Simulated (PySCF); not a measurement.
# Whose spectrum? (non-ionic photoacid generator)

All values: TDDFT CAM-B3LYP/6-31G*, gas phase, PySCF SCF with an in-house response code, fitting set def2-universal-JFIT up to Ne and JKFIT beyond, grid level 1 (kernel 0), vertical, one conformer each, geometries GFN2-xTB; core orbitals frozen in the response, virtual orbitals above 1.5 Eh left out. The lowest 6 singlets were sought, and the brightest is taken among them. The runs took 2 to 20 CPU minutes each on shared server CPUs.

One system has its HOMO at -9.12 eV, its LUMO at -1.52 eV and these singlet states:

| state | eV | f |
| --- | --- | --- |
| S1 | 4.88 | 0.021 |
| S2 | 4.94 | 0.032 |
| S3 | 5.41 | 0.279 |
| S4 | 5.61 | 0.038 |
| S5 | 5.67 | 0.150 |
| S6 | 5.72 | 0.067 |

Problem. Which is it?
A. O=S(=O)(C1CCCCC1)S(=O)(=O)C1CCCCC1 (C12H22O4S2)
B. O=S(=O)(c1c(F)c(F)c(F)c(F)c1F)S(=O)(=O)c1c(F)c(F)c(F)c(F)c1F (C12F10O4S2)
C. O=S(=O)(c1ccccc1)S(=O)(=O)c1ccccc1 (C12H10O4S2)
D. O=S(=O)(C(F)(F)C(F)(F)C(F)(F)C(F)(F)F)S(=O)(=O)C(F)(F)C(F)(F)C(F)(F)C(F)(F)F (C8F18O4S2)
E. Cc1ccc(S(=O)(=O)S(=O)(=O)c2ccc(C)cc2)cc1 (C14H14O4S2)

Solution. B.

Problem. How do the candidates compare?

Solution. 
| system | HOMO / eV | LUMO / eV | S1 / eV | f(S1) | brightest state sought / eV |
| --- | --- | --- | --- | --- | --- |
| Cc1ccc(S(=O)(=O)S(=O)(=O)c2ccc(C)cc2)cc1 | -8.63 | -0.63 | 5.29 | 0.552 | 5.29 |
| O=S(=O)(C(F)(F)C(F)(F)C(F)(F)C(F)(F)F)S(=O)(=O)C(F)(F)C(F)(F)C(F)(F)C(F)(F)F | -10.02 | -1.85 | 5.31 | 0.438 | 5.31 |
| O=S(=O)(C1CCCCC1)S(=O)(=O)C1CCCCC1 | -8.63 | 0.02 | 5.57 | 0.398 | 5.57 |
| O=S(=O)(c1c(F)c(F)c(F)c(F)c1F)S(=O)(=O)c1c(F)c(F)c(F)c(F)c1F | -9.12 | -1.52 | 4.88 | 0.021 | 5.41 |
| O=S(=O)(c1ccccc1)S(=O)(=O)c1ccccc1 | -8.92 | -0.77 | 5.30 | 0.280 | 5.79 |

Hardware used for the timed run behind this: 2 threads of Arm Neoverse N1. The host was shared with other jobs.
